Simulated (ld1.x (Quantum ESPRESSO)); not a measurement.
**Pseudopotential generation for Ra (Z = 88): TM, LDA (PZ), scalar-relativistic.**

- Element: radium (Ra)
- Generator: ld1.x (Quantum ESPRESSO) 7.5
- Type: norm-conserving Troullier–Martins (Kleinman–Bylander form)
- Functional: LDA (PZ)
- Relativity: scalar-relativistic
- Frozen core: [Xe] 4f14 5d10 6s2
- Valence charge: 8
- Reference configuration: 6p6 6d0 7s0 7p0 (charge +2)
- Partial waves: 7s (bound, empty): rc 2.95 bohr; 6p (bound): rc 3.25 bohr; 5f channel at -0.05 Ry: rc 3.95 bohr; 6d (bound, empty): rc 3.65 bohr
- Local potential: the d channel
- Core correction: Bessel-smoothed model core, default radius (core density twice the valence density)

All-electron outer shells of the reference configuration (LDA (PZ), scalar-relativistic, ld1.x):

```csv
shell,level (eV),outermost node (bohr),outermost maximum (bohr)
6s,-47.56,0.86,1.51
6p,-28.87,0.98,1.82
7s,-12.67,1.96,3.57
6d,-11.81,1.22,2.68
7p,-8.52,2.43,4.47
```

Problem. Estimate the cutoffs (Ry, on a coarse ladder) from which the occupation-weighted sum of valence levels, in a spherical-Bessel basis at the reference potential, stays within 10 and 1 mRy of its value at 400 Ry.

Solution. 8 Ry and 15 Ry.

Problem. What does a ghost test show?

Solution. Ghost states, extra bound levels that the all-electron valence spectrum of the same l lacks: f at -26.6 eV, s at -15.1 eV. A true bound ghost makes a file unfit for plane-wave use.

Its largest configuration-test error is +97 meV (6p6 6d0 7s0 7p2). 7 of 9 tests not solved or not reliable. Not counted: 6p6 6d0.5 7s1.5 7p0 (solver errors, printed error -382 eV); 6p6 6d1 7s1 7p0 (solver errors, printed error -382 eV); 6p6 6d0 7s1.5 7p0 (spin-polarised) (solver errors, printed error -372 eV); 4 more.

Run time: the calculation behind this took 4.6 s on one thread (processor not recorded).
